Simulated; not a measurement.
Input (PBE-QIDH/def2-TZVPD):

Input:
```yaml
crystal:
  periodic: [false, false, false]
  atoms:
    - {symbol: Sn, position_ang: [-0.00000000, -0.00000000, -0.26145457]}
    - {symbol: O, position_ang: [0.00000000, 0.00000000, 1.63409107]}
basis:
  gaussian:
    orbitals: def2-TZVPD
hamiltonian:
  xc: {name: PBE-QIDH}
total_charge: -1
magnetization: {spin_polarized: true, initial_magnetization: 1}
correlation: {electrons: outside_noble_gas}
```

Output:

```
WARN dft: RAYON_NUM_THREADS=1 ignored (pool sized by the plan → 1); use --threads N
Functional definition: PBE-QIDH
integrals: 0.05 GiB planned
758 factors; integrals over basis functions are off by at most 8.3e-4 eV
mean field: 0.39 GiB planned
mean field evaluation 1: about -7865.0915 eV, gradient 1.3e1 eV
mean field evaluation 2: about -7865.1354 eV, gradient 1.3e1 eV
mean field evaluation 4: about -7865.8978 eV, gradient 2.7e0 eV
mean field evaluation 8: about -7865.9489 eV, gradient 2.0e-1 eV
mean field evaluation 16: about -7865.9538 eV, gradient 4.7e-2 eV
mean field evaluation 32: about -7865.9545 eV, gradient 1.8e-5 eV
mean field -7865.95445782 eV, -289.0684945894 hartree, gradient 7.1e-6 eV, S^2 0.762206; 4 other end points of the search recorded, 0 dependent functions left out
10 core orbitals not correlated
reference -7865.95446737 eV, -289.0684949405 hartree; 6, 5 occupied and 80, 81 virtual orbitals, 758 factors
second order -11.14207679 eV of doubles, -0.00000000 eV of singles
Total energy: -7869.66849297 eV, -289.2049828637 hartree
```
